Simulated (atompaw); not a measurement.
**PBE PAW (atompaw) dataset for osmium (Os), scalar-relativistic all-electron reference.**

| Item | Value |
| --- | --- |
| Element | osmium (Os) |
| Generator | atompaw 4.2.0.5 |
| Type | PAW |
| Functional | PBE |
| Relativity | scalar-relativistic |
| Frozen core | [Kr] 4d10 4f14 5s2 |
| Valence charge | 14 |
| Reference configuration | 5p6 5d6 6s1.5 6p0.5 |
| Partial waves | 6s (bound): rc 2.90 bohr; 6s channel at 1.5 Ry: rc 2.90 bohr; 5p (bound): rc 1.95 bohr; 6p (bound): rc 2.90 bohr; 5d (bound): rc 2.55 bohr; 5d channel at 0.45 Ry: rc 2.55 bohr |
| Local potential | bessel scheme, radius 2.05 bohr |
| Core correction | smooth core density matched at 2.55 bohr |
| Augmentation charge | sinc compensation charge, radius 2.50 bohr; PAW radius 2.90 bohr; waves and projectors: custom rrkj vanderbiltortho |

All-electron outer shells of the reference configuration (PBE, scalar-relativistic, ld1.x):

| shell | level (eV) | outermost node (bohr) | outermost maximum (bohr) |
| --- | --- | --- | --- |
| 5s | -92.49 | 0.51 | 0.91 |
| 4f | -52.91 | – | 0.40 |
| 5p | -51.78 | 0.55 | 1.03 |
| 5d | -7.13 | 0.60 | 1.36 |
| 6s | -6.79 | 1.20 | 2.45 |
| 6p | -1.73 | 1.43 | 3.47 |

Estimate the cutoffs (Ry, on a coarse ladder) from which the occupation-weighted sum of valence levels, in a spherical-Bessel basis at the reference potential, stays within 10 and 1 mRy of its value at 400 Ry.

25 Ry and 40 Ry.

What does a ghost test show?

No extra level below or beside the all-electron valence levels (s, p, d, f tested).

Is the overlap operator S = 1 + Σ q|β⟩⟨β| positive definite (Bessel basis up to 400 Ry)?

Yes: its lowest eigenvalue is 0.24 (d channel).

Which valence shell sets the plane-wave cutoff?

5p: its level needs 25 Ry to come within 1 mRy, against 18 Ry for 5d.

Run time: the atompaw run behind this took 13 s (wall time) on one thread (processor not recorded).
